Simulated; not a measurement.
Consider the formal exchange of groups at a B–C bond: `F/C=C(\Cl)BS` + `C[SiH2]N` → `N[SiH2]CBS` + `F/C=C/Cl`.

Calculated with an electronic-structure code (gas phase, PBE0-D4/def2-TZVP geometries, no zero-point term in ΔE). CCSD(T)/CBS adds triple-zeta CCSD(T) − MP2 to the extrapolated MP2 energy (def2 sets, frozen cores). Double bonds are as drawn, so ΔE can hold a change between cis and trans. DFT in def2-TZVPP. B3LYP here is the variant with VWN-RPA as its local correlation; programs differ in this. One conformer a species, not always the lowest.

```csv
level,ΔE (kcal/mol),difference from CCSD(T)/CBS
PBE-D4,5.6,0.7
r2SCAN-D4,6.1,1.2
PBE0-D4,5.0,0.1
B3LYP-D4,5.6,0.7
ωB97X-V,4.7,-0.2
B2PLYP,6.1,1.2
PBE,6.1,1.2
B3LYP,6.3,1.4
MP2/def2-TZVPP,5.6,0.7
SCS-MP2/def2-TZVPP,5.4,0.5
CCSD/def2-TZVPP,4.5,-0.4
HF/def2-QZVPP,5.6,0.7
MP2/def2-QZVPP,5.8,0.9
HF/CBS(def2),5.6,0.7
MP2/CBS(def2),5.8,0.9
CCSD/CBS(def2),4.7,-0.2
CCSD(T)/CBS,4.9,0
```

Largest T1 diagnostic among the species: 0.014.

CCSD(T)/CBS has its own doubt, a few kJ/mol and more with outer-core shells, so smaller differences from it don't rank the levels.

Wall-clock times of runs on species here (6 to 13 atoms): PBE-D4/def2-TZVPP single point (4 runs), 1.4 to 2.6 s each on 2 to 4 threads; PBE0-D4/def2-TZVP vibrational analysis (2 runs), 45 to 96 s each on 2 threads. They ran on AMD EPYC 9R45 or Arm Neoverse V1 (where recorded). Some hosts were shared with other jobs. The program was a development build.
